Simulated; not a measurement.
Geometry (Å), basis def2-TZVPD:
```xyz
3

In     0.62819     0.31002     0.21495
Br    -0.77839     1.45237    -1.56852
Br    -0.10108    -1.88640     1.26760
```

Output of a run of the program:

```
WARN dft: RAYON_NUM_THREADS=1 ignored (pool sized by the plan → 1); use --threads N
Functional definition: PBE0
integrals: 0.18 GiB planned
1236 factors; integrals over basis functions are off by at most 8.8e-4 eV
mean field: 1.70 GiB planned
mean field evaluation 1: about -145253.1235 eV, gradient 1.5e1 eV
mean field evaluation 2: about -145253.2679 eV, gradient 1.5e1 eV
mean field evaluation 4: about -145253.8657 eV, gradient 6.5e-1 eV
mean field evaluation 8: about -145253.9071 eV, gradient 3.2e-2 eV
mean field evaluation 16: about -145253.9072 eV, gradient 3.0e-5 eV
mean field -145253.90715525 eV, -5337.9826313211 hartree, gradient 3.0e-5 eV, S^2 2.003312; 0 other end points of the search recorded, 0 dependent functions left out
reference -145253.90719573 eV, -5337.9826328086 hartree; 47, 45 occupied and 123, 125 virtual orbitals, 1236 factors
Total energy: -145253.90719573 eV, -5337.9826328086 hartree
```

Question: Write an input that produces this run.

Answer: This is not unique; one that fits is 
Input:
```yaml
crystal:
  periodic: [false, false, false]
  atoms:
    - {symbol: In, position_ang: [0.62818922, 0.31002131, 0.21494592]}
    - {symbol: Br, position_ang: [-0.77838622, 1.45236822, -1.56851971]}
    - {symbol: Br, position_ang: [-0.10107869, -1.88639804, 1.26759542]}
basis:
  gaussian:
    orbitals: def2-TZVPD
hamiltonian:
  xc: {name: PBE0}
total_charge: -1
magnetization: {spin_polarized: true, initial_magnetization: 2}
```
